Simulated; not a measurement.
Consider the ligand exchange at a Ga–N bond: `[GaH2][N]1BC1` + `N=CO` → `O/C=[N]/[GaH2]` + `B1CN1`.

Gas-phase electronic energies from the program, PBE0-D4/def2-TZVP geometries. CCSD(T)/CBS adds triple-zeta CCSD(T) − MP2 to the extrapolated MP2 energy (def2 sets, frozen cores). This one scheme is used for every species. Functionals use def2-TZVPP. For Ga outer-core shells are correlated without core-valence functions, which leaves a few kJ/mol of doubt a bond. Scalar relativity is left out up to krypton. Each species was taken in one conformer, which may not be the lowest.

CCSD(T)/CBS gives +7.8 kcal/mol.

Task: Another level gave +6.8 kcal/mol. Which?
A. r2SCAN/def2-TZVPP
B. LDA (SPW92)/def2-TZVPP
C. RPA@PBE/def2-TZVPP
D. PBE/def2-TZVPP

Result: A. r2SCAN 6.8, RPA@PBE/def2-TZVPP 8.4, LDA (SPW92) 4.2, PBE 5.7 kcal/mol.

Largest T1 diagnostic among the species: 0.016.

From PBE to PBE0 (25 % exact exchange), in def2-TZVPP and without D4, ΔE moves by +0.9 kcal/mol. In def2-TZVPP, CCSD(T) changes the Hartree–Fock value by −1.0 kcal/mol (the triples alone add −0.2 kcal/mol) and MP2 changes it by −1.1 kcal/mol. Leaving LDA and LC-ωPBE aside and taking each functional with its dispersion term where it has one, the values, not all of them listed here, spread over 1.9 kcal/mol, from PBE-D4 to BHLYP-D4. LDA lies −1.5 kcal/mol from PBE without D4.

CCSD(T)/CBS has its own doubt, a few kJ/mol and more with outer-core shells, so smaller differences from it don't rank the levels.

Wall-clock times of runs on species here (6 to 9 atoms): PBE-D4/def2-TZVPP single point (4 runs), 0.9 to 3.7 s each; BHLYP-D4/def2-TZVPP single point (4 runs), 0.9 to 4.4 s each; CCSD(T)/def2-TZVPP single point (4 runs), 8 s to 2.3 min each; PBE0-D4/def2-TZVP vibrational analysis (4 runs), 23 s to 3.1 min each. They ran on 2 threads of various AMD EPYC, Arm Neoverse and Intel Xeon processors. The hosts were shared, so the times are rough. The program was a development build.
